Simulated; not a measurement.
All-electron atom: the curium ion Cm2+ in [Rn] 5f7 6d1 (not the ground configuration).

Method: Dirac Kohn-Sham, PBE, spin-unpolarised, spherical densities, finite nucleus; open shells fill j = l - 1/2 first; Fermi nuclear charge, rms radius 5.8153 fm; computed with a radial shooting solver on a logarithmic mesh with Libxc functionals.

Energy parts (eV):
total: -852771.77
kinetic: 1068302.17
electron-nucleus: -2221603.28
Hartree: 314619.79
exchange-correlation: -14090.44

Orbitals (lengths in bohr, moments of r in powers of bohr; r(max) is where P^2 peaks):
| orbital | occ. | eigenvalue (eV) | <r^2> | r(max) |
|---|---|---|---|---|
| 1s1/2 | 2 | -128374.8 | 0.0002319 | 0.007512 |
| 2s1/2 | 2 | -24385.35 | 0.003390 | 0.04546 |
| 2p1/2 | 2 | -23579.74 | 0.002309 | 0.03201 |
| 2p3/2 | 4 | -18840.70 | 0.003469 | 0.04148 |
| 3s1/2 | 2 | -6252.002 | 0.02196 | 0.1286 |
| 3p1/2 | 2 | -5877.774 | 0.01961 | 0.1186 |
| 3p3/2 | 4 | -4773.697 | 0.02568 | 0.1373 |
| 3d3/2 | 4 | -4178.469 | 0.01916 | 0.1053 |
| 3d5/2 | 6 | -3959.989 | 0.02076 | 0.1102 |
| 4s1/2 | 2 | -1644.470 | 0.1009 | 0.2856 |
| 4p1/2 | 2 | -1472.189 | 0.09998 | 0.2810 |
| 4p3/2 | 4 | -1178.172 | 0.1265 | 0.3167 |
| 4d3/2 | 4 | -903.6486 | 0.1245 | 0.3038 |
| 4d5/2 | 6 | -850.3644 | 0.1327 | 0.3138 |
| 4f5/2 | 6 | -488.9307 | 0.1232 | 0.2643 |
| 4f7/2 | 8 | -474.5451 | 0.1271 | 0.2686 |
| 5s1/2 | 2 | -384.5378 | 0.4220 | 0.5867 |
| 5p1/2 | 2 | -315.2325 | 0.4534 | 0.6007 |
| 5p3/2 | 4 | -242.0874 | 0.5738 | 0.6732 |
| 5d3/2 | 4 | -140.1254 | 0.7087 | 0.7192 |
| 5d5/2 | 6 | -129.2015 | 0.7592 | 0.7424 |
| 6s1/2 | 2 | -69.0232 | 2.035 | 1.237 |
| 6p1/2 | 2 | -48.5205 | 2.532 | 1.342 |
| 6p3/2 | 4 | -36.6564 | 3.426 | 1.544 |
| 5f5/2 | 6 | -20.7559 | 1.787 | 0.9112 |
| 5f7/2 | 1 | -19.3645 | 1.907 | 0.9295 |
| 6d3/2 | 1 | -14.8505 | 7.527 | 2.080 |
| 6d5/2 | 0 | -14.0452 | 8.257 | 2.181 |

The highest occupied level is 6d3/2 at -14.851 eV. The electron density at the nucleus is 8.671e+06 e/bohr^3. The density falls to 0.001 e/bohr^3 at r = 3.90 bohr.

Run time: the run behind this needed 0.2 s (wall time) on one thread (processor not recorded).
